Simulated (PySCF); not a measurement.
A calculated (UHF, PySCF 2.14, cc-pVDZ-X2C, scalar relativity by spin-free X2C-1e) atom or ion has these occupied shells.

| shell | electrons | orbital energy (eV) | rms radius, mean of both spins (bohr) |
| --- | --- | --- | --- |
| 1s β | 1 | -153772.6 | 0.0127 |
| 1s α | 1 | -153772.6 | 0.0127 |
| 2s α | 1 | -30279.8 | 0.0516 |
| 2s β | 1 | -30279.7 | 0.0516 |
| 2p α | 3 | -24328.4 | 0.0504 |
| 2p β | 3 | -24328.4 | 0.0504 |
| 3s α | 1 | -8021.6 | 0.132 |
| 3s β | 1 | -8021.3 | 0.132 |
| 3p α | 3 | -6388.3 | 0.140 |
| 3p β | 3 | -6387.9 | 0.140 |
| 3d α | 5 | -5075.0 | 0.130 |
| 3d β | 5 | -5074.5 | 0.130 |
| 4s α | 1 | -2235.2 | 0.282 |
| 4s β | 1 | -2234.9 | 0.282 |
| 4p α | 3 | -1694.7 | 0.308 |
| 4p β | 3 | -1694.5 | 0.308 |
| 4d α | 5 | -1192.1 | 0.322 |
| 4d β | 5 | -1191.8 | 0.322 |
| 4f α | 7 | -711.40 | 0.311 |
| 4f β | 7 | -710.87 | 0.311 |
| 5s α | 1 | -553.60 | 0.571 |
| 5s β | 1 | -552.34 | 0.571 |
| 5p α | 3 | -376.15 | 0.646 |
| 5p β | 3 | -374.49 | 0.646 |
| 5d α | 5 | -198.15 | 0.751 |
| 5d β | 5 | -195.77 | 0.751 |
| 6s α | 1 | -97.049 | 1.25 |
| 6s β | 1 | -95.563 | 1.25 |
| 6p α | 3 | -50.498 | 1.56 |
| 6p β | 3 | -48.713 | 1.56 |
| 5f α | 7 | -35.506 | 1.04 |
| 5f β | 6 | -34.311 | 1.04 |
| 7s α | 1 | -14.621 | 3.25 |
| 6d α | 1 | -13.987 | 2.96 |
| 7s β | 1 | -13.623 | 3.25 |

Task: Name the element and its charge.

Result: Lr+ (lawrencium, charge +1), in [Rn] 5f13 6d1 7s2, one real determinant (an excited configuration).
